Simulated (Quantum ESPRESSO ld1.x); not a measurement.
Species: Fr61+. Configuration: [Ar] 3d8. All-electron calculation, Dirac Kohn-Sham, revPBE, spin-unpolarised, spherical densities, point nucleus; open shells fill j = l - 1/2 first. Program: ld1.x of Quantum ESPRESSO 7.5.

Normalised radial functions P(r) = r R(r) (large component), r in bohr:

r	2p1/2	3s1/2	3p3/2
0.0008008	0.1184	0.4257	0.0067
0.0009939	0.1446	0.4927	0.0100
0.001233	0.1777	0.5674	0.0149
0.001531	0.2196	0.6490	0.0222
0.0019	0.2732	0.7363	0.0329
0.002358	0.3422	0.8265	0.0485
0.002927	0.4311	0.9152	0.0713
0.003632	0.5460	0.9954	0.1040
0.004508	0.6943	1.0571	0.1507
0.005595	0.8847	1.0867	0.2163
0.006944	1.1268	1.0668	0.3067
0.008618	1.4293	0.9768	0.4283
0.01078	1.8135	0.7865	0.5937
0.01338	2.2505	0.4915	0.7936
0.01661	2.7385	0.0820	1.0285
0.02061	3.2433	-0.4222	1.2802
0.02558	3.7060	-0.9635	1.5107
0.03175	4.0424	-1.4361	1.6557
0.0394	4.1557	-1.6902	1.6270
0.0489	3.9648	-1.5636	1.3286
0.06069	3.4458	-0.9490	0.6960
0.07533	2.6671	0.1156	-0.2465
0.09349	1.7890	1.3835	-1.3355
0.116	1.0057	2.4379	-2.2737
0.1452	0.4394	2.8768	-2.7408
0.1802	0.1502	2.5362	-2.5382
0.2236	0.0367	1.7083	-1.8381
0.2775	0.0059	0.8571	-1.0147
0.3444	0.0006	0.3055	-0.4081
0.4275	0.0000	0.0721	-0.1119
0.5305	0.0000	0.0103	-0.0192

2p1/2: eigenvalue -21745 eV, 0 radial nodes, <r> = 0.0499 bohr, 90 % of the charge inside 0.0839 bohr. 3s1/2: eigenvalue -8193.5 eV, 2 radial nodes at r = 0.0172, 0.0738 bohr, <r> = 0.155 bohr, 90 % of the charge inside 0.228 bohr. 3p3/2: eigenvalue -7192.8 eV, 1 radial node at r = 0.0715 bohr, <r> = 0.161 bohr, 90 % of the charge inside 0.240 bohr.

Timing: the run behind this took 1.1 s of wall time on one thread (processor not recorded).
